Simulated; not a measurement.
`[CH3][W](=[O])(=[O])[F]` + H₂O → `[CH3][W](=[O])(=[O])[OH]` + H–F  (formal hydrolysis of a W–F bond)

Program: an electronic-structure code. Geometries: PBE0-D4/def2-TZVP. ΔE: electronic, gas phase. CBS: MP2 limit from def2 TZ/QZ plus the TZ coupled-cluster correction, frozen cores. This one scheme is used for every species. Functionals use def2-TZVPP. B3LYP here is the variant with VWN-RPA as its local correlation; programs differ in this. Elements past krypton have def2 core potentials. For W outer-core shells are correlated without core-valence functions, which leaves a few kJ/mol of doubt a bond. Each species was taken in one conformer, which may not be the lowest.

```
         level  ΔE (kcal/mol)  difference from CCSD(T)/CBS
        PBE-D4            6.3                          1.4
       ωB97M-V            6.0                          1.1
        r2SCAN            6.8                          1.9
          PBE0            6.0                          1.1
         B3LYP            6.7                          1.8
         BHLYP            6.1                          1.2
 CCSD/def2-SVP            6.1                          1.2
 HF/def2-QZVPP            6.5                          1.6
MP2/def2-QZVPP            4.6                         -0.3
 MP2/CBS(def2)            4.5                         -0.4
   CCSD(T)/CBS            4.9                            0
```

Largest T1 diagnostic among the species: 0.023, so the coupled-cluster value is less sure than usual.

The D4 term adds −0.8 kcal/mol with B3LYP and −0.4 kcal/mol with PBE0; it sums over pairs of atoms, weighted by their polarisabilities, and B3LYP, whose exchange is more repulsive, gets the larger term. Leaving LDA and LC-ωPBE aside and taking each functional with its dispersion term where it has one, the values, not all of them listed here, spread over 2.4 kcal/mol, from PBE-QIDH to B97M-V. LDA lies −1.8 kcal/mol from PBE without D4. From r2SCAN to r2SCAN0 (25 % exact exchange), in def2-TZVPP and without D4, ΔE moves by −0.9 kcal/mol.

CCSD(T)/CBS has its own doubt, a few kJ/mol and more with outer-core shells, so smaller differences from it don't rank the levels.

Wall times of runs on species here (2 to 9 atoms): PBE-D4/def2-TZVPP single point (4 runs), 0.2 to 2.1 s each on 2 to 4 threads; CCSD(T)/def2-QZVPP single point (2 runs), 0.75 to 1.4 s each on 2 threads; B97M-V/def2-TZVPP single point (4 runs), 0.45 to 7.5 s each on 2 to 4 threads; CCSD(T)/def2-SVP single point (4 runs), 0.15 to 9 s each on 2 to 4 threads; MP2/def2-QZVPP single point (2 runs), 11 to 13 s each on 4 threads; CCSD(T)/def2-TZVPP single point (4 runs), 0.25 s to 3.3 min each on 2 to 4 threads. They ran on Arm Neoverse V2 or Intel Xeon Platinum 8488C (where recorded). Some hosts were shared, and the program was a development build.
